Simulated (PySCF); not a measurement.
A side-by-side comparison of computed properties.

First species: C3H7FOSi.
SMILES: `C=C(CF)O[SiH3]`

Second species: C₃H₁₂Ge₂Si.
InChI=1S/C3H12Ge2Si/c1-2-3-6-5-4/h2H,1,3,5-6H2,4H3

Levels: CAM-B3LYP/def2-SVPD for dipole moment, HOMO energy, LUMO energy, HOMO–LUMO gap, static isotropic polarisability and electronic spatial extent ⟨r²⟩ about the centre of nuclear charge; TDDFT CAM-B3LYP/def2-SVPD for lowest singlet excitation; TDA CAM-B3LYP/def2-SVPD for lowest triplet excitation (Tamm–Dancoff); ΔSCF CAM-B3LYP/def2-SVPD for vertical ionisation energy; PBE0-D3(BJ)/def2-SVP for rotational constant A and rotational constant C. Geometries: PBE0-D3(BJ)/def2-SVP. Each structure is a single optimised conformer of the isolated species, non-relativistic unless stated; the electronic structure was computed with PySCF and density fitting.

Dipoles, sizes and rotational constants follow the conformer. The torsions of the flexible species, by atom-mapped SMILES:
- `[CH2:1]=[C:2]([CH2:3][F:4])[O:5][SiH3:6]`: C1–C2–C3–F4 -1°, C1–C2–O5–Si6 -175°
- `[CH2:1]=[CH:2][CH2:3][SiH2:4][GeH2:5][GeH3:6]`: C1–C2–C3–Si4 -102°, C2–C3–Si4–Ge5 -63°, C3–Si4–Ge5–Ge6 4°

Question: Which of the two has the higher ⟨r²⟩, and by how much?

Answer: The second: 2090 bohr² against 890 bohr², a difference of 1200 bohr².

Question: Which has the higher vertical ionisation energy?

Answer: The second: 9.21 eV against 9.07 eV, a difference of 0.14 eV.

Question: Which of the two has the higher HOMO energy, and by how much?

Answer: The first: -8.24 eV against -8.55 eV, a difference of 0.31 eV.

Question: Which of the two has the higher dipole moment, and by how much?

Answer: The first: 2.03 D against 0.65 D, a difference of 1.38 D.

Question: Which has the higher static isotropic polarisability?

Answer: The second: 135.3 au against 69.6 au, a difference of 65.7 au.

Question: Which of the two has the higher S1 energy, and by how much?

Answer: The second: 6.45 eV against 6.17 eV, a difference of 0.28 eV.

Question: Which has the higher HOMO–LUMO gap?

Answer: The first: 9.07 eV against 8.97 eV, a difference of 0.10 eV.

Question: Which of the two has the higher rotational constant A, and by how much?

Answer: The first: 5.454 GHz against 1.338 GHz, a difference of 4.116 GHz.

On the first: The 10 singlets span 6.17 to 8.38 eV, and their oscillator strengths add up to 0.53. S1 lies 2.90 eV below the HOMO–LUMO gap; its leading configuration is HOMO→LUMO, weight 0.93.

On the second: The dipole matches unit charges of opposite sign 0.14 Å apart (1 e·Å = 4.8032 D). The vertical singlet–triplet gap S1 − T1 is 2.26 eV (TDDFT singlet less Tamm–Dancoff triplet; S1: HOMO→LUMO, weight 0.63; T1: HOMO→LUMO+1, weight 0.41, beside HOMO→LUMO+4, weight 0.21). The calculation is non-relativistic and has no spin–orbit coupling, an omission that weighs most on germanium.

Wall-clock times with 13 to 18 atoms in the input: PBE0-D3(BJ)/def2-SVP geometry optimisation (2 runs), 58 s to 2.8 min each; TDDFT CAM-B3LYP/def2-SVPD (2 runs), 1.7 to 8.3 min each. They ran on one thread of Arm Neoverse N1 or Arm Neoverse V1. Each time covers all that its run computed. The hosts were shared with other jobs, which can slow a run.
